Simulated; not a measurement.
`SCBCl` → `[CH2]` (triplet) + `SBCl` at 600 K and 1 bar (formal loss of a carbene).

Program: an electronic-structure code. Geometries: PBE0-D4/def2-TZVP. ΔE: electronic, gas phase. CCSD(T)/CBS is the MP2 limit (def2-TZVPP, def2-QZVPP) plus CCSD(T) − MP2 in def2-TZVPP, frozen cores. This one scheme is used for every species. Triplets are unrestricted, without spin–orbit coupling. One conformer a species, not always the lowest.

| species | CCSD(T)/CBS energy (Eh) | H − E (kJ/mol) | S (J/(mol·K)) |
| --- | --- | --- | --- |
| `SCBCl` | -922.83743 | 180.8 | 406.6 |
| `[CH2]` (triplet) | -39.09499 | 66.5 | 220.8 |
| `SBCl` | -883.61129 | 96.4 | 327.7 |

H − E and S are ideal-gas, rigid-rotor, harmonic terms from PBE0-D4/def2-TZVP, for one conformer and one mirror image of each species, with the whole ground term of open shells counted as degenerate. 1 Eh = 2625.50 kJ/mol, R = 8.31446 J/(mol·K).

Task: By hand: ΔE, ΔH, ΔS and ΔG.

Result: ΔE = (-39.09499) + (-883.61129) − (-922.83743) = 0.13115 Eh = 344.3 kJ/mol. Δ(H − E) = 66.5 + 96.4 − 180.8 = -17.9, so ΔH = 326.4 kJ/mol. ΔS = 220.8 + 327.7 − 406.6 = 141.9 J/(mol·K). ΔG = 326.4 − 600 × (141.9)/1000 = 241.3 kJ/mol.

Task: By hand: the equilibrium constant, and the temperature at which ΔG would vanish if ΔH and ΔS stayed fixed.

Result: log₁₀ K = −ΔG/(RT ln 10) = -21.0. ΔG = 0 at ΔH/ΔS = 2300 K.

The number of gas molecules changes by +1, which sets the sign of ΔS. A doubt of 5 kJ/mol in ΔE shifts log₁₀ K by 0.4 here. Other conformers and mirror images would add mixing entropy, several J/(mol·K) or more a flexible species. Modes under 60 cm⁻¹, often nearly free rotors, make the harmonic entropy too high. A triplet takes part, so the spin changes. These are equilibria of isolated gas molecules and say nothing of rates. Largest T1 diagnostic: 0.013 (customary marks: 0.02 for closed shells, 0.045 for open ones).

Wall times of runs on species here (3 to 8 atoms): PBE0-D4/def2-TZVPP single point (3 runs), 0.5 to 5 s each; PBE0-D4/def2-TZVP relaxation (3 runs), 2.4 s to 2 min each; CCSD(T)/def2-TZVPP single point (3 runs), 1 to 73 s each; PBE0-D4/def2-TZVP vibrational analysis (3 runs), 1.9 s to 2.8 min each; MP2/def2-QZVPP single point, 30 s; CCSD(T)/def2-QZVPP single point (2 runs), 5.5 s to 5.5 min each. They ran on 2 threads of AMD EPYC 7R13 or Intel Xeon Platinum 8259CL (where recorded). Some hosts were shared, so the times are rough. The program was a development build.
